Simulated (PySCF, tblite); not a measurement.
Parent: `[cH:1]1[cH:2][cH:3][c:4]2[p:5][cH:6][o:7][c:8]2[cH:9]1`, C7H5OP.

Structures optimised with GFN2-xTB, isolated species. One conformer each, not checked by frequencies here.

| coordinate of the parent | value |
| --- | --- |
| C1–C2 | 1.396 Å |
| C2–C3 | 1.376 Å |
| C3–C4 | 1.395 Å |
| C4–P5 | 1.789 Å |
| P5–C6 | 1.702 Å |
| C6–O7 | 1.344 Å |
| O7–C8 | 1.345 Å |
| C8–C9 | 1.391 Å |
| C1–C9 | 1.377 Å |
| C4–C8 | 1.407 Å |
| C2–C1–C9 | 121.1° |
| C1–C2–C3 | 120.9° |
| C2–C3–C4 | 119.2° |
| C3–C4–P5 | 130.7° |
| C3–C4–C8 | 119.3° |
| P5–C4–C8 | 110.0° |
| C4–P5–C6 | 86.9° |
| P5–C6–O7 | 118.0° |
| C6–O7–C8 | 110.6° |
| O7–C8–C9 | 124.1° |
| C4–C8–O7 | 114.5° |
| C4–C8–C9 | 121.4° |
| C1–C9–C8 | 118.1° |

**Question.** How does the shared frame change in `[CH3:1][O:2][c:3]1[o:4][c:5]2[cH:6][cH:7][cH:8][cH:9][c:10]2[p:11]1` with C1–O2–C3–O4 0°, C8H7O2P? Atoms pair as C1 = C7, C2 = C8, C3 = C9, C4 = C10, P5 = P11, C6 = C3, O7 = O4, C8 = C5, C9 = C6 (parent first).

**Answer.** 
```tsv
parent	relative	value in the relative	change
C1–C2	C7–C8	1.394 Å	-0.002
C2–C3	C8–C9	1.378 Å	+0.002
C3–C4	C9–C10	1.394 Å	-0.001
C4–P5	C10–P11	1.791 Å	+0.002
P5–C6	P11–C3	1.718 Å	+0.016
C6–O7	C3–O4	1.344 Å	0.000
O7–C8	O4–C5	1.359 Å	+0.014
C8–C9	C5–C6	1.386 Å	-0.005
C1–C9	C7–C6	1.380 Å	+0.003
C4–C8	C10–C5	1.404 Å	-0.003
C2–C1–C9	C8–C7–C6	120.8°	-0.3
C1–C2–C3	C7–C8–C9	121.1°	+0.2
C2–C3–C4	C8–C9–C10	119.3°	+0.1
C3–C4–P5	C9–C10–P11	130.3°	-0.4
C3–C4–C8	C9–C10–C5	118.8°	-0.5
P5–C4–C8	P11–C10–C5	110.9°	+0.9
C4–P5–C6	C10–P11–C3	86.2°	-0.7
P5–C6–O7	P11–C3–O4	118.5°	+0.5
C6–O7–C8	C3–O4–C5	110.0°	-0.6
O7–C8–C9	O4–C5–C6	123.6°	-0.5
C4–C8–O7	C10–C5–O4	114.3°	-0.2
C4–C8–C9	C10–C5–C6	122.1°	+0.7
C1–C9–C8	C7–C6–C5	118.0°	-0.1
```

Of the parent's bonds, P5–C6 changes most (+0.016 Å). Bonds of the relative outside the shared frame: C1–O2 1.416, O2–C3 1.335 Å. Point group Cs → Cs.

**Question.** How does the shared frame change in `[CH3:1][S:2][c:3]1[o:4][c:5]2[cH:6][cH:7][cH:8][cH:9][c:10]2[p:11]1` with C1–S2–C3–O4 180°, C8H7OPS? Atoms pair as C1 = C7, C2 = C8, C3 = C9, C4 = C10, P5 = P11, C6 = C3, O7 = O4, C8 = C5, C9 = C6 (parent first).

**Answer.** 
```
  parent    relative  value in the relative  change
   C1–C2       C7–C8                1.395 Å  -0.001
   C2–C3       C8–C9                1.377 Å  +0.001
   C3–C4      C9–C10                1.395 Å   0.000
   C4–P5     C10–P11                1.786 Å  -0.003
   P5–C6      P11–C3                1.726 Å  +0.024
   C6–O7       C3–O4                1.346 Å  +0.002
   O7–C8       O4–C5                1.351 Å  +0.006
   C8–C9       C5–C6                1.388 Å  -0.003
   C1–C9       C7–C6                1.379 Å  +0.002
   C4–C8      C10–C5                1.405 Å  -0.002
C2–C1–C9    C8–C7–C6                 121.0°    -0.1
C1–C2–C3    C7–C8–C9                 121.0°    +0.1
C2–C3–C4   C8–C9–C10                 119.1°    -0.1
C3–C4–P5  C9–C10–P11                 130.1°    -0.6
C3–C4–C8   C9–C10–C5                 119.3°     0.0
P5–C4–C8  P11–C10–C5                 110.7°    +0.7
C4–P5–C6  C10–P11–C3                  86.6°    -0.3
P5–C6–O7   P11–C3–O4                 117.6°    -0.4
C6–O7–C8    C3–O4–C5                 110.6°     0.0
O7–C8–C9    O4–C5–C6                 123.8°    -0.3
C4–C8–O7   C10–C5–O4                 114.6°    +0.1
C4–C8–C9   C10–C5–C6                 121.6°    +0.2
C1–C9–C8    C7–C6–C5                 118.1°     0.0
```

Of the parent's bonds, P5–C6 changes most (+0.024 Å). Bonds of the relative outside the shared frame: C1–S2 1.813, S2–C3 1.740 Å. Point group Cs → Cs.

**Question.** How does the shared frame change in `[CH2:1]=[CH:2][c:3]1[o:4][c:5]2[cH:6][cH:7][cH:8][cH:9][c:10]2[p:11]1` with C1–C2–C3–O4 0°, C9H7OP? Atoms pair as C1 = C7, C2 = C8, C3 = C9, C4 = C10, P5 = P11, C6 = C3, O7 = O4, C8 = C5, C9 = C6 (parent first).

**Answer.** 
```json
{"parent": "C1–C2", "relative": "C7–C8", "value in the relative": "1.396 Å", "change": "0.000"}
{"parent": "C2–C3", "relative": "C8–C9", "value in the relative": "1.376 Å", "change": "0.000"}
{"parent": "C3–C4", "relative": "C9–C10", "value in the relative": "1.396 Å", "change": "+0.001"}
{"parent": "C4–P5", "relative": "C10–P11", "value in the relative": "1.784 Å", "change": "-0.005"}
{"parent": "P5–C6", "relative": "P11–C3", "value in the relative": "1.726 Å", "change": "+0.024"}
{"parent": "C6–O7", "relative": "C3–O4", "value in the relative": "1.355 Å", "change": "+0.011"}
{"parent": "O7–C8", "relative": "O4–C5", "value in the relative": "1.343 Å", "change": "-0.002"}
{"parent": "C8–C9", "relative": "C5–C6", "value in the relative": "1.390 Å", "change": "-0.001"}
{"parent": "C1–C9", "relative": "C7–C6", "value in the relative": "1.378 Å", "change": "+0.001"}
{"parent": "C4–C8", "relative": "C10–C5", "value in the relative": "1.408 Å", "change": "+0.001"}
{"parent": "C2–C1–C9", "relative": "C8–C7–C6", "value in the relative": "121.1°", "change": "0.0"}
{"parent": "C1–C2–C3", "relative": "C7–C8–C9", "value in the relative": "120.9°", "change": "0.0"}
{"parent": "C2–C3–C4", "relative": "C8–C9–C10", "value in the relative": "119.2°", "change": "0.0"}
{"parent": "C3–C4–P5", "relative": "C9–C10–P11", "value in the relative": "130.6°", "change": "-0.1"}
{"parent": "C3–C4–C8", "relative": "C9–C10–C5", "value in the relative": "119.3°", "change": "0.0"}
{"parent": "P5–C4–C8", "relative": "P11–C10–C5", "value in the relative": "110.1°", "change": "+0.1"}
{"parent": "C4–P5–C6", "relative": "C10–P11–C3", "value in the relative": "87.4°", "change": "+0.5"}
{"parent": "P5–C6–O7", "relative": "P11–C3–O4", "value in the relative": "116.4°", "change": "-1.6"}
{"parent": "C6–O7–C8", "relative": "C3–O4–C5", "value in the relative": "111.2°", "change": "+0.6"}
{"parent": "O7–C8–C9", "relative": "O4–C5–C6", "value in the relative": "123.8°", "change": "-0.3"}
{"parent": "C4–C8–O7", "relative": "C10–C5–O4", "value in the relative": "114.9°", "change": "+0.4"}
{"parent": "C4–C8–C9", "relative": "C10–C5–C6", "value in the relative": "121.3°", "change": "-0.1"}
{"parent": "C1–C9–C8", "relative": "C7–C6–C5", "value in the relative": "118.2°", "change": "+0.1"}
```

Of the parent's bonds, P5–C6 changes most (+0.024 Å). Bonds of the relative outside the shared frame: C1=C2 1.333, C2–C3 1.437 Å. Point group Cs → Cs.

The numbers are calculated, not measured.

Cost: 3 of the runs behind this (inputs of 18 atoms) took 0.24 to 48 s of wall time each, on one thread of Arm Neoverse N1 or Arm Neoverse V2 (where recorded). Some hosts were shared, so the times are rough.
